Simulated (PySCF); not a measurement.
Match the calculated data to a structure.

All candidates are C4H11NSSi.

- Rotational structure: rotational constants A, B, C: 3.427, 0.964, 0.825 GHz [GFN2-xTB]
- Polarisability: 104.2 au [CAM-B3LYP/def2-SVPD]
- Dipole: 1.77 D [CAM-B3LYP/def2-SVPD]
- UV, first state: lowest singlet excitation: 5.67 eV (219 nm, f = 0.080) [TDDFT CAM-B3LYP/def2-SVPD]
- Triplet: lowest triplet excitation (Tamm–Dancoff): 4.04 eV [TDA CAM-B3LYP/def2-SVPD]
- 1H NMR: chemical shifts (computed TMS as zero) by class: 5.44 (1 H), 5.44 (1 H), 5.25 (2 H), 2.75 (3 H), 2.07 (3 H), -0.12 (1 H) ppm [GIAO PBE0/pcSseg-1]
- 13C NMR: chemical shifts (computed TMS as zero) by class: 148.8 (1 C), 117.0 (1 C), 30.7 (1 C), 29.3 (1 C) ppm [GIAO PBE0/pcSseg-1]
- NMR, other nuclei: isotropic shieldings of nuclei other than C and H, by class: 250 (1 N), 383 (1 Si), 548 (1 S) ppm [GIAO PBE0/pcSseg-1]

Electronic properties: PySCF, gas phase, density fitting. Levels stand in brackets. The structure is a single GFN2-xTB conformer in the gas phase; no vibrational or solvent corrections. NMR values are class means; diastereotopic atoms form classes of their own.

Task: Which candidate is it?
A. `CN[Si@@H]1C[C@H](C)S1`
B. `C=CCC[Si@@H](N)S`
C. `[H]/N=C(/C)CCS[SiH3]`
D. `C=C(C)S[SiH2]NC`

Result: D. It is `C=C(C)S[SiH2]NC`. Numbering: `[CH2:1]=[C:2]([CH3:3])[S:4][SiH2:5][NH:6][CH3:7]`. Its formula, C4H11NSSi, gives 1 degree of unsaturation: 0 rings and 1 π bond in the structure found. 4 carbons fall into 4 classes; from least to most shielded: fully substituted alkene carbon [C2] (148.8 ppm), terminal =CH2 carbon [C1] (117.0 ppm), N-methyl carbon [C7] (30.7 ppm), allylic carbon [C3] (29.3 ppm). Hydrogen classes from least to most shielded: 1 H on a terminal =CH2 carbon, C1 (5.44 ppm), 1 H on a terminal =CH2 carbon, C1 (5.44 ppm), 2 H on an SiH2 silicon, Si5 (5.25 ppm), 3 H on an N-methyl carbon, C7 (2.75 ppm), 3 H on an allylic carbon, C3 (2.07 ppm), 1 H on a silicon-bound nitrogen, N6 (-0.12 ppm). The other shieldings belong to: 250 ppm, silicon-bound nitrogen [N6]; 383 ppm, SiH2 silicon [Si5]; 548 ppm, sulfur bonded to C and Si [S4]. The optimised geometry has point group C1 and is an asymmetric top.

The others, at the same levels:
- `C=CCC[Si@@H](N)S` fails: its computed 13C shifts are 148.9 (1 C), 122.5 (1 C), 34.0 (1 C), 26.7 (1 C) ppm, 1H shifts are 6.21 (1 H), 5.48 (1 H), 5.40 (1 H), 5.32 (1 H), 2.39 (1 H), 2.27 (1 H), 1.20 (1 H), 0.85 (1 H), 0.64 (2 H), 0.38 (1 H) ppm and rotational constant A is 3.985 GHz (against 3.427 GHz).
- `[H]/N=C(/C)CCS[SiH3]` fails: its computed 13C shifts are 180.5 (1 C), 50.1 (1 C), 35.9 (1 C), 28.8 (1 C) ppm, 1H shifts are 10.27 (1 H), 4.58 (3 H), 2.59 (2 H), 2.23 (2 H), 2.06 (3 H) ppm and rotational constant A is 3.570 GHz (against 3.427 GHz).
- `CN[Si@@H]1C[C@H](C)S1` fails: its computed 13C shifts are 38.1 (1 C), 33.0 (1 C), 31.4 (1 C), 29.7 (1 C) ppm, 1H shifts are 5.86 (1 H), 3.71 (1 H), 2.72 (3 H), 1.93 (1 H), 1.43 (3 H), 1.39 (1 H), 0.51 (1 H) ppm and lowest singlet excitation is 5.32 eV (233 nm, f = 0.001) (against 5.67 eV).

Each candidate is one conformer, not necessarily the lowest. Dipoles, sizes and rotational constants follow the conformer. The torsions of the flexible species, by atom-mapped SMILES:
- `[CH2:1]=[C:2]([CH3:3])[S:4][SiH2:5][NH:6][CH3:7]`: C1–C2–S4–Si5 0°, C2–S4–Si5–N6 -63°, S4–Si5–N6–C7 -178°
- `[H]/[N:3]=[C:2](/[CH3:1])[CH2:4][CH2:5][S:6][SiH3:7]`: C1–C2–C4–C5 87°, C2–C4–C5–S6 173°, C4–C5–S6–Si7 68°
- `[CH3:1][NH:2][Si@@H:3]1[CH2:4][C@H:5]([CH3:6])[S:7]1`: C1–N2–Si3–C4 -95°

The conformers of `C=CCC[Si@@H](N)S` aren't listed.

Wall times with 18 atoms in the input: TDDFT PBE0/def2-SVPD, 60 s; PBE0/pcSseg-1 NMR shielding (4 runs), 44 to 82 s each; TDDFT B3LYP/def2-SVPD, 91 s; TDDFT CAM-B3LYP/def2-SVPD (2 runs), 81 s to 2.2 min each. They ran on one thread of various Arm Neoverse and Intel Xeon processors. The times give a sense of scale, and aren't a controlled comparison. The hosts were shared with other jobs.
